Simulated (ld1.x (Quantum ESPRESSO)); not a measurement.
## Pseudopotential generation for Tm (Z = 69): ultrasoft, revPBE, scalar-relativistic.

Tm (Z = 69), ultrasoft, made with ld1.x (Quantum ESPRESSO) 7.5 (revPBE, scalar-relativistic). Core [Kr] 4d10 4f12, reference 5s2 5p6 5d1 6s2 6p0. Waves: 5s (bound): rcut 1.75, rcutus 1.90 bohr; 6s (bound): rcut 1.75, rcutus 1.90 bohr; 5p (bound): rcut 2.30, rcutus 3.05 bohr; 6p (bound, empty): rcut 2.30, rcutus 3.05 bohr; 5d (bound): rcut 2.00, rcutus 2.25 bohr; 5d channel at 1.1 Ry: rcut 2.00, rcutus 2.25 bohr. Local part: all-electron potential smoothed inside 1.60 bohr (lloc = -1). Core correction: a·sin(br)/r model core inside 1.20 bohr. Augmentation charge: PSQ, radius 1.35 bohr.

All-electron outer shells of the reference configuration (revPBE, scalar-relativistic, ld1.x):

```json
{"shell": "4d", "level (eV)": "-179.00", "outermost node (bohr)": "0.24", "outermost maximum (bohr)": "0.50"}
{"shell": "5s", "level (eV)": "-57.66", "outermost node (bohr)": "0.59", "outermost maximum (bohr)": "1.08"}
{"shell": "5p", "level (eV)": "-30.39", "outermost node (bohr)": "0.63", "outermost maximum (bohr)": "1.24"}
{"shell": "4f", "level (eV)": "-9.55", "outermost node (bohr)": "–", "outermost maximum (bohr)": "0.49"}
{"shell": "6s", "level (eV)": "-4.45", "outermost node (bohr)": "1.46", "outermost maximum (bohr)": "3.17"}
{"shell": "5d", "level (eV)": "-1.93", "outermost node (bohr)": "0.71", "outermost maximum (bohr)": "1.85"}
{"shell": "6p", "level (eV)": "-1.33", "outermost node (bohr)": "1.78", "outermost maximum (bohr)": "4.33"}
```

Task: Does this generation succeed?

Result: No. ld1.x (Quantum ESPRESSO) 7.5 stopped with "chargeps: negative rho": the spherical valence density built from the smooth waves and the augmentation charge turned negative at some radius.

Time and hardware: the run behind this lasted 0.22 s of wall time on one thread (processor not recorded).
